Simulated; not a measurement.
`c1cc2sc(-c3cc4sc(-c5cc6sc(-c7cc8sc(-c9cc%10sc(-c%11cc%12sc(-c%13cc%14sc(-c%15cc%16sccc%16s%15)cc%14s%13)cc%12s%11)cc%10s9)cc8s7)cc6s5)cc4s3)cc2s1`. The state is a triplet with charge 0. Geometry PBE-D4/def2-SVP, that of the neutral singlet; atoms count from 1.

Cartesian coordinates in Å:
```
C 10.645 1.220 -20.971
C 10.687 2.184 -19.981
C 9.963 1.761 -18.830
S 9.610 2.449 -17.271
C 8.683 1.016 -16.798
C 8.067 0.961 -15.496
C 8.110 1.910 -14.472
C 7.369 1.495 -13.341
S 7.015 2.183 -11.780
C 6.048 0.769 -11.329
C 5.412 0.719 -10.039
C 5.469 1.651 -8.999
C 4.694 1.247 -7.888
S 4.335 1.922 -6.323
C 3.315 0.535 -5.910
C 2.657 0.481 -4.632
C 2.769 1.360 -3.551
C 1.951 0.964 -2.467
S 1.625 1.587 -0.874
C 0.507 0.259 -0.532
C -0.170 0.172 0.736
C -1.156 -0.747 1.112
C -1.589 -0.535 2.439
S -2.754 -1.294 3.486
C -2.371 -0.172 4.801
C -3.053 -0.281 6.064
C -2.963 0.570 7.171
C -3.783 0.132 8.235
S -4.129 0.707 9.843
C -5.256 -0.628 10.128
C -5.953 -0.747 11.383
C -6.744 -1.813 11.821
C -7.278 -1.574 13.107
S -8.307 -2.462 14.196
C -8.230 -1.164 15.398
C -8.945 -1.303 16.642
C -9.772 -2.349 17.054
C -10.300 -2.121 18.351
S -11.362 -2.990 19.423
C -11.236 -1.730 20.626
C -10.421 -0.682 20.240
C -9.887 -0.908 18.939
S -8.824 -0.036 17.872
C -7.437 -0.100 14.964
C -6.904 -0.335 13.674
S -5.881 0.554 12.581
C -5.343 -1.479 9.021
C -4.511 -1.048 7.964
S -4.161 -1.630 6.362
C -1.388 0.751 4.427
C -0.954 0.542 3.098
S 0.212 1.298 2.047
C 0.397 -0.619 -1.616
C 1.209 -0.216 -2.699
S 1.525 -0.839 -4.293
C 3.262 -0.399 -6.949
C 4.038 0.007 -8.059
S 4.388 -0.665 -9.625
C 6.012 -0.183 -12.351
C 6.755 0.232 -13.480
S 7.103 -0.452 -15.043
C 8.656 0.058 -17.812
C 9.379 0.483 -18.956
S 9.733 -0.199 -20.519
H 11.107 1.261 -21.965
H 11.213 3.141 -20.087
H 8.658 2.858 -14.558
H 6.053 2.579 -9.060
H 3.425 2.240 -3.561
H -1.538 -1.525 0.440
H -2.335 1.469 7.186
H -6.908 -2.722 11.229
H -9.978 -3.229 16.432
H -11.785 -1.839 21.570
H -10.225 0.198 20.866
H -7.265 0.802 15.565
H -5.996 -2.360 8.992
H -1.006 1.527 5.101
H -0.240 -1.511 -1.603
H 2.686 -1.331 -6.887
H 5.465 -1.131 -12.266
H 8.133 -0.902 -17.714
```

Single mean-field runs in def2-SVP are fitted with def2-universal-jkfit. At PBE0-D4/def2-SVP a singlet of charge 0 lies 1.56 eV below the triplet at the same geometry.

Problem. Estimate the Mulliken populations of the heavy atoms from the PBE0/def2-SVP orbitals of the program.

Solution. 
```json
{"atom": "C1", "charge (e)": "-0.13", "spin (α − β)": "0.02"}
{"atom": "C2", "charge (e)": "0.00", "spin (α − β)": "-0.01"}
{"atom": "C3", "charge (e)": "-0.08", "spin (α − β)": "0.02"}
{"atom": "S4", "charge (e)": "0.14", "spin (α − β)": "0.00"}
{"atom": "C5", "charge (e)": "-0.10", "spin (α − β)": "-0.02"}
{"atom": "C6", "charge (e)": "-0.10", "spin (α − β)": "0.06"}
{"atom": "C7", "charge (e)": "-0.03", "spin (α − β)": "-0.03"}
{"atom": "C8", "charge (e)": "-0.06", "spin (α − β)": "0.05"}
{"atom": "S9", "charge (e)": "0.15", "spin (α − β)": "0.01"}
{"atom": "C10", "charge (e)": "-0.10", "spin (α − β)": "-0.06"}
{"atom": "C11", "charge (e)": "-0.10", "spin (α − β)": "0.13"}
{"atom": "C12", "charge (e)": "-0.03", "spin (α − β)": "-0.07"}
{"atom": "C13", "charge (e)": "-0.06", "spin (α − β)": "0.10"}
{"atom": "S14", "charge (e)": "0.14", "spin (α − β)": "0.01"}
{"atom": "C15", "charge (e)": "-0.10", "spin (α − β)": "-0.08"}
{"atom": "C16", "charge (e)": "-0.09", "spin (α − β)": "0.23"}
{"atom": "C17", "charge (e)": "-0.03", "spin (α − β)": "-0.08"}
{"atom": "C18", "charge (e)": "-0.05", "spin (α − β)": "0.16"}
{"atom": "S19", "charge (e)": "0.14", "spin (α − β)": "0.02"}
{"atom": "C20", "charge (e)": "-0.10", "spin (α − β)": "0.06"}
{"atom": "C21", "charge (e)": "-0.10", "spin (α − β)": "0.18"}
{"atom": "C22", "charge (e)": "-0.02", "spin (α − β)": "0.12"}
{"atom": "C23", "charge (e)": "-0.05", "spin (α − β)": "0.03"}
{"atom": "S24", "charge (e)": "0.14", "spin (α − β)": "0.01"}
{"atom": "C25", "charge (e)": "-0.10", "spin (α − β)": "0.25"}
{"atom": "C26", "charge (e)": "-0.10", "spin (α − β)": "-0.05"}
{"atom": "C27", "charge (e)": "-0.02", "spin (α − β)": "0.20"}
{"atom": "C28", "charge (e)": "-0.06", "spin (α − β)": "-0.07"}
{"atom": "S29", "charge (e)": "0.15", "spin (α − β)": "0.00"}
{"atom": "C30", "charge (e)": "-0.10", "spin (α − β)": "0.18"}
{"atom": "C31", "charge (e)": "-0.11", "spin (α − β)": "-0.08"}
{"atom": "C32", "charge (e)": "-0.02", "spin (α − β)": "0.12"}
{"atom": "C33", "charge (e)": "-0.06", "spin (α − β)": "-0.05"}
{"atom": "S34", "charge (e)": "0.14", "spin (α − β)": "0.00"}
{"atom": "C35", "charge (e)": "-0.10", "spin (α − β)": "0.09"}
{"atom": "C36", "charge (e)": "-0.10", "spin (α − β)": "-0.04"}
{"atom": "C37", "charge (e)": "-0.03", "spin (α − β)": "0.05"}
{"atom": "C38", "charge (e)": "-0.09", "spin (α − β)": "-0.02"}
{"atom": "S39", "charge (e)": "0.13", "spin (α − β)": "0.00"}
{"atom": "C40", "charge (e)": "-0.13", "spin (α − β)": "0.03"}
{"atom": "C41", "charge (e)": "0.00", "spin (α − β)": "-0.02"}
{"atom": "C42", "charge (e)": "-0.08", "spin (α − β)": "0.03"}
{"atom": "S43", "charge (e)": "0.14", "spin (α − β)": "0.00"}
{"atom": "C44", "charge (e)": "-0.03", "spin (α − β)": "-0.05"}
{"atom": "C45", "charge (e)": "-0.06", "spin (α − β)": "0.08"}
{"atom": "S46", "charge (e)": "0.15", "spin (α − β)": "0.01"}
{"atom": "C47", "charge (e)": "-0.02", "spin (α − β)": "-0.09"}
{"atom": "C48", "charge (e)": "-0.05", "spin (α − β)": "0.14"}
{"atom": "S49", "charge (e)": "0.14", "spin (α − β)": "0.02"}
{"atom": "C50", "charge (e)": "-0.02", "spin (α − β)": "0.00"}
{"atom": "C51", "charge (e)": "-0.05", "spin (α − β)": "0.12"}
{"atom": "S52", "charge (e)": "0.14", "spin (α − β)": "0.02"}
{"atom": "C53", "charge (e)": "-0.02", "spin (α − β)": "0.19"}
{"atom": "C54", "charge (e)": "-0.05", "spin (α − β)": "-0.04"}
{"atom": "S55", "charge (e)": "0.13", "spin (α − β)": "0.00"}
{"atom": "C56", "charge (e)": "-0.03", "spin (α − β)": "0.16"}
{"atom": "C57", "charge (e)": "-0.06", "spin (α − β)": "-0.06"}
{"atom": "S58", "charge (e)": "0.14", "spin (α − β)": "0.00"}
{"atom": "C59", "charge (e)": "-0.03", "spin (α − β)": "0.08"}
{"atom": "C60", "charge (e)": "-0.06", "spin (α − β)": "-0.03"}
{"atom": "S61", "charge (e)": "0.15", "spin (α − β)": "0.00"}
{"atom": "C62", "charge (e)": "-0.03", "spin (α − β)": "0.03"}
{"atom": "C63", "charge (e)": "-0.09", "spin (α − β)": "-0.01"}
{"atom": "S64", "charge (e)": "0.13", "spin (α − β)": "0.00"}
```
Mulliken values depend strongly on the basis.

Problem. Where does the spin sit?

Solution. Summed by element: C 1.93, S 0.10, H -0.04, of 2 unpaired in all. Largest on single atoms: C25 0.25, C16 0.23, C27 0.20.

Problem. And the Mayer bond orders between heavy atoms (over 0.3, the first 40 of 79)?

Solution. C1–C2 1.57 (1.38 Å); C1–S64 1.15 (1.75 Å); C2–C3 1.28 (1.42 Å); C3–S4 1.08 (1.74 Å); C3–C63 1.40 (1.41 Å); S4–C5 1.10 (1.77 Å); C5–C6 1.21 (1.44 Å); C5–C62 1.50 (1.39 Å); C6–C7 1.48 (1.40 Å); C6–S61 1.10 (1.77 Å); C7–C8 1.30 (1.41 Å); C8–S9 1.07 (1.74 Å); C8–C60 1.39 (1.41 Å); S9–C10 1.09 (1.77 Å); C10–C11 1.23 (1.44 Å); C10–C59 1.46 (1.40 Å); C11–C12 1.45 (1.40 Å); C11–S58 1.09 (1.77 Å); C12–C13 1.33 (1.41 Å); C13–S14 1.07 (1.74 Å); C13–C57 1.36 (1.41 Å); S14–C15 1.08 (1.77 Å); C15–C16 1.28 (1.44 Å); C15–C56 1.41 (1.40 Å); C16–C17 1.37 (1.40 Å); C16–S55 1.07 (1.77 Å); C17–C18 1.39 (1.41 Å); C18–S19 1.06 (1.74 Å); C18–C54 1.30 (1.41 Å); S19–C20 1.05 (1.77 Å); C20–C21 1.35 (1.44 Å); C20–C53 1.32 (1.40 Å); C21–C22 1.29 (1.40 Å); C21–S52 1.04 (1.77 Å); C22–C23 1.45 (1.41 Å); C23–S24 1.05 (1.74 Å); C23–C51 1.26 (1.41 Å); S24–C25 1.05 (1.77 Å); C25–C26 1.30 (1.44 Å); C25–C50 1.33 (1.40 Å).
